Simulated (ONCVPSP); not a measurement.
Plane-wave convergence, ONCV potential for Fe

```json
{
 "Element": "iron",
 "Generator": "ONCVPSP 4.0.1",
 "Type": "optimised norm-conserving Vanderbilt (ONCV)",
 "Functional": "PBE",
 "Relativity": "scalar-relativistic",
 "Frozen core": "[Ne]",
 "Valence charge": "16",
 "Reference configuration": "3s2 3p6 3d6 4s2",
 "Partial waves": "3s+4s: rc 1.20 bohr, ncon 4, nbas 7, qcut 12.1 1/bohr, 2 projectors; 3p: rc 0.85 bohr, ncon 5, nbas 8, qcut 9.8 1/bohr, 2 projectors, debl 0.3 Ha; 3d: rc 1.15 bohr, ncon 3, nbas 7, qcut 14.3 1/bohr, 2 projectors, debl 2.8 Ha",
 "Local potential": "polynomial inside 0.80 bohr (lpopt 1, dvloc0 2 Ha)",
 "Core correction": "none"
}
```

In the p channel the program set the typed energies aside and used -2.207, 0.250 Ha.

**Question.** For each optimised wave give the share of its norm inside rc, the residual kinetic energy above qcut (Ha) and the cutoffs (Ha) for errors of 10, 1, 0.1 and 0.01 mHa per electron.

**Answer.**

```json
{"wave": "3s", "norm inside rc": "0.895", "residual KE": "1.7e-07", "10 mHa": "34.3", "1 mHa": "44.9", "0.1 mHa": "53.4", "0.01 mHa": "60.6"}
{"wave": "4s", "norm inside rc": "0.031", "residual KE": "2.6e-08", "10 mHa": "22.2", "1 mHa": "36.9", "0.1 mHa": "47.9", "0.01 mHa": "57.0"}
{"wave": "3p", "norm inside rc": "0.551", "residual KE": "3.6e-03", "10 mHa": "25.4", "1 mHa": "112.5", "0.1 mHa": "240.4", "0.01 mHa": "279.3"}
{"wave": "p projector 2", "norm inside rc": "0.044", "residual KE": "3.9e-04", "10 mHa": "19.2", "1 mHa": "27.4", "0.1 mHa": "102.8", "0.01 mHa": "318.8"}
{"wave": "3d", "norm inside rc": "0.615", "residual KE": "4.3e-07", "10 mHa": "59.8", "1 mHa": "72.7", "0.1 mHa": "82.8", "0.01 mHa": "91.1"}
{"wave": "d projector 2", "norm inside rc": "0.069", "residual KE": "5.2e-07", "10 mHa": "57.0", "1 mHa": "71.9", "0.1 mHa": "83.4", "0.01 mHa": "92.3"}
```

The occupied waves need 112 Ha and 240 Ha for 1 and 0.1 mHa.

Run time: the ONCVPSP run behind this took 3.4 s on one thread (processor not recorded).
